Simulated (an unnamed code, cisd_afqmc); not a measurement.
Species: C₂HCl₂F, charge 0, singlet. C2HCl2F (1,1-dichloro-2-fluoroethene, SMILES FC=C(Cl)Cl).
B3LYP-D3(BJ)/def2-TZVP minimum from the unnamed code:
```
C
C 1 1.3268
F 2 1.3360 1 121.73
H 2 1.0798 1 123.84 3 180.00
Cl 1 1.7173 2 122.83 4 180.00
Cl 1 1.7261 2 120.20 4 0.00
```
Charge 0, spin multiplicity 1.

Atomisation energy term by term, kcal/mol (programs: unnamed code, cisd_afqmc). UHF or UKS for unpaired electrons; spin-orbit terms are left out. Cores are frozen in correlated methods. Rows without X2C or -DK are non-relativistic. AFQMC is phaseless with a CISD trial state; ± is one standard error, without the phaseless bias. Outlying blocks are dropped, and bars are widened where a walk drifts. Over all cases where full CI ran beside it in this data, AFQMC minus full CI had a median of +0.1 mEh and passed +0.4 mEh in a tenth of the cases. CBS(X,Y): correlation extrapolated as X^-3, Hartree-Fock from the larger set. A bracket is a step between two methods taken in the basis named. 'core' is core correlation in cc-pwCVTZ (1s frozen past Ne), 'X2C' scalar relativity in cc-pVTZ-DK, both at CCSD(T). For partners of very few electrons the exact lower level stands in for a higher one. The restricted determinant of C2HCl2F (FC=C(Cl)Cl, singlet) is unstable towards broken spin symmetry in at least one set run.

```csv
term,basis,kcal/mol
Hartree-Fock,cc-pV(Q+d)Z,347.86
CCSD correlation,"CBS(cc-pV(T+d)Z,cc-pV(Q+d)Z)",157.68
(T),"CBS(cc-pV(T+d)Z,cc-pV(Q+d)Z)",16.96
CCSDT(Q) - CCSD(T),cc-pV(D+d)Z,0.81
core correlation,cc-pwCVTZ,2.74
scalar relativity,"X2C, cc-pVTZ-DK",-0.89
minus zero-point energy,"B3LYP-D3(BJ)/def2-TZVP, harmonic",-16.47
sum: D0,,508.7
```

The step beyond CCSD(T) by other levels: AFQMC/CISD in cc-pV(T+d)Z 0.43 ± 0.29 kcal/mol.
